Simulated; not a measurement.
The multiplicity was assumed; other spin states weren't computed.

Cartesian coordinates (Å):
```xyz
24

Ni    -0.0057     0.0001     0.0360
N      2.1284    -0.0176    -0.1202
H      2.6340     0.7942     0.2694
H      2.6202    -0.8360     0.2736
H      2.3661    -0.0227    -1.1255
N     -2.1384     0.0193    -0.0919
H     -2.6347    -0.7932     0.3083
H     -2.6190     0.8346     0.3214
H     -2.4078     0.0298    -1.0889
N      0.0421     2.1559    -0.0915
H      0.2638     2.6300     0.7993
H      0.7524     2.5186    -0.7482
H     -0.8377     2.6006    -0.4005
N      0.0105    -2.1562    -0.0861
H      0.6972    -2.5275    -0.7627
H      0.2540    -2.6297     0.7994
H     -0.8825    -2.5930    -0.3671
N     -0.0261     0.0003     2.1647
H      0.9097    -0.0182     2.6017
H     -0.4898     0.8226     2.5842
H     -0.5215    -0.8045     2.5820
O     -0.0023    -0.0030    -2.2189
H     -0.0789    -0.7720    -2.8181
H     -0.0339     0.7673    -2.8205
```
Charge +2, spin multiplicity 3.

### Question
Predict the highest occupied spin orbital, charge on the central atom (Mulliken) and total energy from PBE-D3(BJ)/def2-TZVP // PBE-D3(BJ)/def2-SVP.

### Answer

The highest occupied spin orbital is -12.82 eV, the charge on the central atom (Mulliken) comes out as 0.46 e and the total energy is -1866.6596 Ha.
